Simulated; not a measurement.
Reactions of C2H7ClSi2, SMILES `C=C[SiH]([SiH3])Cl`.

Program: an electronic-structure code. Geometries: PBE0-D4/def2-TZVP. ΔE: electronic, gas phase. CCSD(T)/CBS is the MP2 limit (def2-TZVPP, def2-QZVPP) plus CCSD(T) − MP2 in def2-TZVPP, frozen cores. This one scheme is used for every species. One conformer a species, not always the lowest.

Order these by ΔE at CCSD(T)/CBS, lowest first. (Best estimate.)
A. `C=C[SiH]([SiH3])Cl` + SiH₄ → `C=C[SiH]([SiH3])[SiH3]` + HCl
B. `C=C[SiH]([SiH3])Cl` + H₂O → `C=C[SiH](O)Cl` + SiH₄
C. `C=C[SiH]([SiH3])Cl` + NH₃ → `C=C[SiH](N)Cl` + SiH₄
D. `C=C[SiH]([SiH3])Cl` + `BO` → `BO[SiH]([SiH3])Cl` + `C=C`
E. `C=C[SiH]([SiH3])Cl` + `CB(N)O` → `CB(N)O[SiH3]` + `C=C[SiH2]Cl`

B (-104.5 kJ/mol), E (-90.1 kJ/mol), D (-81.7 kJ/mol), C (-68.0 kJ/mol), A (+91.9 kJ/mol).

Largest T1 diagnostic: 0.014, for `BO`.

Wall times of runs on species here: PBE0-D4/def2-TZVP vibrational analysis (12 runs), 0.8 s to 2.9 min each. They ran on 2 to 4 threads of AMD EPYC 7R13 or Intel Xeon Platinum 8581C (where recorded). Some shared hosts; development build.
